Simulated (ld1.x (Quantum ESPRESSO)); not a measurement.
**Building the ultrasoft potential for protactinium (LDA (PZ), scalar-relativistic).**

```json
{
 "Element": "protactinium",
 "Generator": "ld1.x (Quantum ESPRESSO) 7.5",
 "Type": "ultrasoft",
 "Functional": "LDA (PZ)",
 "Relativity": "scalar-relativistic",
 "Frozen core": "[Xe] 4f14 5d10",
 "Valence charge": "13",
 "Reference configuration": "5f2 6s2 6p6 6d1 7s1.5 7p0.5",
 "Partial waves": "6s (bound): rcut 1.90, rcutus 2.10 bohr; 7s (bound): rcut 1.90, rcutus 2.10 bohr; 6p (bound): rcut 2.65, rcutus 3.45 bohr; 7p (bound): rcut 2.65, rcutus 3.45 bohr; 6d (bound): rcut 3.40, rcutus 4.25 bohr; 6d channel at 0.8 Ry: rcut 3.40, rcutus 4.25 bohr; 5f (bound): rcut 0.95, rcutus 1.20 bohr; 5f channel at 2.5 Ry: rcut 0.95, rcutus 1.20 bohr",
 "Local potential": "all-electron potential smoothed inside 1.00 bohr (lloc = -2)",
 "Core correction": "Bessel-smoothed model core inside 0.80 bohr",
 "Augmentation charge": "PSQ, inside the norm-conserving radii"
}
```

All-electron outer shells of the reference configuration (LDA (PZ), scalar-relativistic, ld1.x):

| shell | level (eV) | outermost node (bohr) | outermost maximum (bohr) |
| --- | --- | --- | --- |
| 5p | -197.56 | 0.41 | 0.71 |
| 5d | -93.83 | 0.43 | 0.82 |
| 6s | -46.60 | 0.80 | 1.39 |
| 6p | -23.21 | 0.91 | 1.65 |
| 7s | -4.77 | 1.79 | 3.50 |
| 5f | -3.17 | 0.45 | 1.11 |
| 6d | -3.05 | 1.10 | 2.46 |
| 7p | -1.59 | 2.26 | 4.96 |

Question: Is a potential produced?

Answer: No. ld1.x (Quantum ESPRESSO) 7.5 stopped with "compute_chi: n is too large": near the origin the numerical χ = (ε − T − V_loc)φ did not join its small-r series within 0.05 bohr.

Time and hardware: the run behind this lasted 0.77 s of wall time on one thread (processor not recorded).
